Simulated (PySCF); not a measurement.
Isomers of C6H10OSi2, one GFN2-xTB conformer each. Single-point energies are computed at PBE0/pcSseg-1 (PySCF, gas phase, no added dispersion term), electronic only.

| SMILES | GFN2-xTB relative energy (kJ/mol) |
| --- | --- |
| [SiH3]/C=C\[SiH2]c1ccco1 | 0.0 |
| C#C[C@@H]1C(=O)[SiH2][C@@H]1[SiH2]C | 169.6 |
| C=CCC1=CC(=O)[SiH2][SiH2]1 | 85.5 |
| C=C[SiH2]C1=CC(=O)[SiH2]C1 | 88.1 |

Conformers: `[SiH3:1]/[CH:2]=[CH:3]\[SiH2:4][c:5]1[cH:6][cH:7][cH:8][o:9]1` with C2–C3–Si4–C5 171°, C3–Si4–C5–C6 39°; `[CH:1]#[C:2][C@@H:3]1[C:4](=[O:5])[SiH2:6][C@@H:7]1[SiH2:8][CH3:9]` with Si6–C7–Si8–C9 -47°, C2–C3–C4–O5 34°, C3–C4–Si6–C7 12°, C4–Si6–C7–Si8 107°, C2–C3–C7–Si6 139°; `[CH2:1]=[CH:2][CH2:3][C:4]1=[CH:5][C:6](=[O:7])[SiH2:8][SiH2:9]1` with C1–C2–C3–C4 -116°, C2–C3–C4–C5 -101°; `[CH2:1]=[CH:2][SiH2:3][C:4]1=[CH:5][C:6](=[O:7])[SiH2:8][CH2:9]1` with C1–C2–Si3–C4 14°, C2–Si3–C4–C5 -102°.

What does PBE0/pcSseg-1 give for the same structures?

```json
{"SMILES": "C=C[SiH2]C1=CC(=O)[SiH2]C1", "PBE0/pcSseg-1 E (Eh)": "-888.14813", "PBE0/pcSseg-1 (kJ/mol)": "0.0", "GFN2-xTB (kJ/mol)": "88.1", "point group": "C1"}
{"SMILES": "C=CCC1=CC(=O)[SiH2][SiH2]1", "PBE0/pcSseg-1 E (Eh)": "-888.14468", "PBE0/pcSseg-1 (kJ/mol)": "9.0", "GFN2-xTB (kJ/mol)": "85.5", "point group": "C1"}
{"SMILES": "[SiH3]/C=C\\[SiH2]c1ccco1", "PBE0/pcSseg-1 E (Eh)": "-888.14043", "PBE0/pcSseg-1 (kJ/mol)": "20.2", "GFN2-xTB (kJ/mol)": "0.0", "point group": "C1"}
{"SMILES": "C#C[C@@H]1C(=O)[SiH2][C@@H]1[SiH2]C", "PBE0/pcSseg-1 E (Eh)": "-888.09835", "PBE0/pcSseg-1 (kJ/mol)": "130.7", "GFN2-xTB (kJ/mol)": "169.6", "point group": "C1"}
```

GFN2-xTB puts [SiH3]/C=C\[SiH2]c1ccco1 lowest instead; measured from each level's own lowest isomer, the values differ by up to 88.1 kJ/mol (C=C[SiH2]C1=CC(=O)[SiH2]C1: 88.1 against 0.0). As drawn, the lowest has a C=C bond outside aromatic rings, which the highest lacks; the highest has a four-membered ring and a C≡C bond, which the lowest lacks. Neighbours about 10 kJ/mol apart or less (C=C[SiH2]C1=CC(=O)[SiH2]C1 and C=CCC1=CC(=O)[SiH2][SiH2]1) can change places with a better method, another conformer or zero-point energy.

Which frontier levels, dipoles and rotational constants go with these structures?

```json
{"SMILES": "C=C[SiH2]C1=CC(=O)[SiH2]C1", "HOMO (eV, PBE0/pcSseg-1)": "-6.58", "LUMO (eV)": "-2.03", "dipole (D)": "3.71", "A, B, C (MHz)": "2074, 649.4, 614.3"}
{"SMILES": "C=CCC1=CC(=O)[SiH2][SiH2]1", "HOMO (eV, PBE0/pcSseg-1)": "-6.71", "LUMO (eV)": "-2.02", "dipole (D)": "3.40", "A, B, C (MHz)": "2097, 722.9, 582.4"}
{"SMILES": "[SiH3]/C=C\\[SiH2]c1ccco1", "HOMO (eV, PBE0/pcSseg-1)": "-6.71", "LUMO (eV)": "-1.08", "dipole (D)": "1.24", "A, B, C (MHz)": "4291, 450.5, 420.1"}
{"SMILES": "C#C[C@@H]1C(=O)[SiH2][C@@H]1[SiH2]C", "HOMO (eV, PBE0/pcSseg-1)": "-6.82", "LUMO (eV)": "-1.56", "dipole (D)": "2.29", "A, B, C (MHz)": "1330, 1159, 811.1"}
```

As an exercise, what shares would exp(−E/RT) give at 1000 K from these electronic energies alone (no entropy, no degeneracies)?

RT = 8.314 kJ/mol: C=C[SiH2]C1=CC(=O)[SiH2]C1 70.2 %, C=CCC1=CC(=O)[SiH2][SiH2]1 23.7 %, [SiH3]/C=C\[SiH2]c1ccco1 6.2 %, C#C[C@@H]1C(=O)[SiH2][C@@H]1[SiH2]C under 0.1 %.

Run times: 4 timed runs behind this (PBE0/pcSseg-1 NMR shielding; inputs of 19 atoms) took 36 s to 3.2 min of wall time each, on one thread of various Arm Neoverse and Intel Xeon processors (where recorded). Some hosts were shared with other jobs, which can slow a run.
